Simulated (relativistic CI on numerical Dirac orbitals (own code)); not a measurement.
Line list: Forbidden lines, Es XXXIII

These numbers are calculated, not measured: Dirac-Coulomb-Breit CI, KLI orbitals optimised for each configuration, model QED (radiative potential, 1s self-energy scaled to tabulated hydrogen-like ionisation energies), unscaled Slater integrals (own radial code, finite nucleus).

Configuration list (outside the closed core [Kr] 4d10): 4f14 5s2 5p5, 4f14 5s 5p6, 4f14 5s2 5p4 5d, 4f14 5s 5p5 5d, 4f14 5s2 5p4 5f, 4f14 5s2 5p4 5g, 4f14 5s 5p5 5f, 4f13 5s2 5p6, 4f14 5p6 5d, 4f14 5s2 5p4 6s, 4f14 5s 5p4 5d2, 4f14 5s2 5p3 5d 5f, 4f14 5s 5p5 5g, 4f14 5s2 5p4 6p, 4f14 5p6 5f, 4f14 5p6 6s, 4f13 5s2 5p5 5d, 4f14 5s 5p4 5d 6s, 4f14 5s 5p5 6s, 4f14 5s2 5p4 6d, 4f14 5s2 5p3 5f 6s, 4f14 5p6 5g, 4f14 5s 5p5 6p, 4f14 5s 5p4 5d 5g, 4f14 5s2 5p3 5d2, 4f14 5s2 5p2 5d3, 4f14 5s 5p3 5d3, 4f14 5s2 5p2 5d2 5f, 4f14 5s2 5p2 5d2 5g, 4f14 5s 5p3 5d2 5f, 4f14 5s2 5p3 6s2, 4f14 5s2 5p2 5d 6s2, 4f14 5s 5p3 5d 6s2, 4f14 5s2 5p2 5f 6s2, 4f14 5s2 5p2 5g 6s2, 4f14 5s 5p3 5f 6s2. Double excitations out of closed p, d and f shells are left out; levels of such configurations are missing from the list, as are those of other unlisted configurations, and high levels can miss mixing partners. These lack a partner that the ground configuration has and come out too high: 4f14 5s2 5p4 6s, 4f14 5s 5p5 5g, 4f14 5s2 5p4 6p, 4f13 5s2 5p5 5d, 4f14 5s 5p5 6s.

```csv
λ vac (nm),Lower,Upper,Type,A (s⁻¹),log gf
10.529,4f14 5s2 5p4 5d 2F_7/2 [8],4f14 5s2 5p4 5d 2F_7/2 [32],M1,1.26e+06,-4.78
10.595,4f14 5s2 5p4 5d 4F_9/2 [9],4f14 5s2 5p4 5d 2F_7/2 [32],E2,6.83e+05,-5.04
10.595,4f14 5s2 5p4 5d 4F_9/2 [9],4f14 5s2 5p4 5d 2F_7/2 [32],M1,4.07e+06,-4.26
10.880,4f14 5s2 5p4 5d 4D_3/2 [3],4f14 5s2 5p4 5d 2G_7/2 [18],E2,3.06e+05,-5.36
10.986,4f14 5s2 5p4 5d 2F_7/2 [8],4f14 5s2 5p4 5d 2G_9/2 [29],E2,7.95e+05,-4.84
10.986,4f14 5s2 5p4 5d 2F_7/2 [8],4f14 5s2 5p4 5d 2G_9/2 [29],M1,1.10e+06,-4.70
10.995,4f14 5s2 5p4 5d 2F_7/2 [8],4f14 5s2 5p4 5d 2F_5/2 [28],M1,7.53e+06,-4.09
11.059,4f14 5s2 5p4 5d 4F_9/2 [9],4f14 5s2 5p4 5d 2G_9/2 [29],E2,1.17e+06,-4.67
11.059,4f14 5s2 5p4 5d 4F_9/2 [9],4f14 5s2 5p4 5d 2G_9/2 [29],M1,4.79e+06,-4.06
11.073,4f14 5s2 5p4 5d 4D_5/2 [4],4f14 5s2 5p4 5d 2G_7/2 [18],E2,6.51e+05,-5.02
11.073,4f14 5s2 5p4 5d 4D_5/2 [4],4f14 5s2 5p4 5d 2G_7/2 [18],M1,7.98e+05,-4.93
11.215,4f14 5s2 5p5 2P°_3/2 [1],4f14 5s2 5p5 2P°_1/2 [2],E2,3.06e+06,-4.94
11.215,4f14 5s2 5p5 2P°_3/2 [1],4f14 5s2 5p5 2P°_1/2 [2],M1,1.16e+07,-4.36
11.230,4f14 5s2 5p4 5d 2F_7/2 [6],4f14 5s2 5p4 5d 2G_7/2 [18],E2,1.25e+06,-4.73
11.230,4f14 5s2 5p4 5d 2F_7/2 [6],4f14 5s2 5p4 5d 2G_7/2 [18],M1,4.90e+06,-4.13
11.311,4f14 5s2 5p3 5d2 4G°_11/2 [40],4f14 5s2 5p3 5d2 2I°_13/2 [116],E2,1.17e+06,-4.50
11.311,4f14 5s2 5p3 5d2 4G°_11/2 [40],4f14 5s2 5p3 5d2 2I°_13/2 [116],M1,1.82e+06,-4.31
11.421,4f14 5s2 5p4 5d 2F_7/2 [8],4f14 5s2 5p4 5d 4D_7/2 [25],E2,3.96e+05,-5.21
11.421,4f14 5s2 5p4 5d 2F_7/2 [8],4f14 5s2 5p4 5d 4D_7/2 [25],M1,3.45e+06,-4.27
11.499,4f14 5s2 5p4 5d 4F_9/2 [9],4f14 5s2 5p4 5d 4D_7/2 [25],E2,1.03e+06,-4.78
11.499,4f14 5s2 5p4 5d 4F_9/2 [9],4f14 5s2 5p4 5d 4D_7/2 [25],M1,4.70e+06,-4.13
11.512,4f14 5s2 5p4 5d 2D_5/2 [11],4f14 5s2 5p4 5d 2F_7/2 [32],E2,1.05e+06,-4.78
11.512,4f14 5s2 5p4 5d 2D_5/2 [11],4f14 5s2 5p4 5d 2F_7/2 [32],M1,1.16e+06,-4.73
11.516,4f14 5s2 5p3 5d2 4G°_11/2 [50],4f14 5s2 5p3 5d2 4H°_13/2 [150],E2,9.31e+05,-4.59
11.516,4f14 5s2 5p3 5d2 4G°_11/2 [50],4f14 5s2 5p3 5d2 4H°_13/2 [150],M1,1.63e+06,-4.34
11.875,4f14 5s2 5p4 5d 2D_3/2 [7],4f14 5s2 5p4 5d 2G_7/2 [18],E2,3.16e+05,-5.27
11.950,4f14 5s2 5p4 5d 2P_3/2 [12],4f14 5s2 5p4 5d 2F_7/2 [32],E2,3.80e+05,-5.19
12.071,4f14 5s2 5p4 5d 2D_5/2 [11],4f14 5s2 5p4 5d 2F_5/2 [28],M1,3.87e+06,-4.30
12.586,4f14 5s2 5p4 5d 2D_5/2 [11],4f14 5s2 5p4 5d 4D_7/2 [25],M1,9.16e+05,-4.76
13.495,4f14 5s2 5p4 5d 2D_5/2 [13],4f14 5s2 5p4 5d 4D_7/2 [25],M1,2.69e+06,-4.23
```

Terms are leading LS components. Brackets give the number of a level in order of energy, since labels repeat. The list gives strong lines, with weight on those to low levels, among the lowest 400 of 8428 levels, so that lines to higher ones, which can be the strongest, are missing. Levels whose partners in the same complex of configurations lie outside the list can be far off, and so can their lines. Rates are taken at the computed energies, electric ones in the length gauge.

At this charge energies of transitions that change n are usually good to better than 1 %, and those within a shell (Δn = 0) to a few per cent.

LS names give the leading component of a level, which can be under half, so a name can repeat, a term be missing and a line seem to break the LS rules.

Cost: the run behind this needed 13 s on one thread of Intel Xeon 6975P-C (Granite Rapids). The host was shared, so the time is rough.
